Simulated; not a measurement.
Values are calculated unless marked as measured or tabulated.
Problem. Hs I, configuration [Rn] 5f13 6d7 7s2 (not the ground configuration). Level of theory: scalar-relativistic Kohn-Sham, PBE, spin-unpolarised, spherical densities, finite nucleus; Fermi nuclear charge, rms radius 5.97 fm (estimated from 0.836 A^(1/3) + 0.57 fm) (a radial shooting solver on a logarithmic mesh with Libxc functionals). Some entries of the table are withheld. Estimate them.

orbital  occ.  eigenvalue (hartree)  r(max) (bohr)  <1/r> (bohr^-1)
1s          2             -6399.240       0.005804            170.6
2s          2             -1279.785        0.03683            40.31
2p          6             -986.1976        0.03347            29.84
3s          2             -339.4976         0.1060            14.50
3p          6             -260.7035         0.1133            11.65
3d         10             -209.0137        0.09360            10.56
4s          2             -94.94629         0.2348            6.352
4p          6             -69.40273            (1)            5.269
4d         10             -49.71117         0.2623            4.727
4f         14             -30.87239         0.2219            4.377
5s          2             -23.72666         0.4706              (2)
5p          6             -15.31918         0.5344            2.481
5d         10              -8.27428            (3)            2.111
6s          2              -3.99237         0.9478            1.334
6p          6              -1.82803          1.149            1.027
5f         13              -1.79079         0.6659            1.650
7s          2                   (4)          2.308           0.4637
6d          7              -0.22053          1.551           0.6521

Solution. 
(1) 4p r(max) (bohr): 0.2597
(2) 5s <1/r> (bohr^-1): 2.991
(3) 5d r(max) (bohr): 0.5896
(4) 7s eigenvalue (hartree): -0.28953

The run behind this took 0.19 s on one thread (processor not recorded).
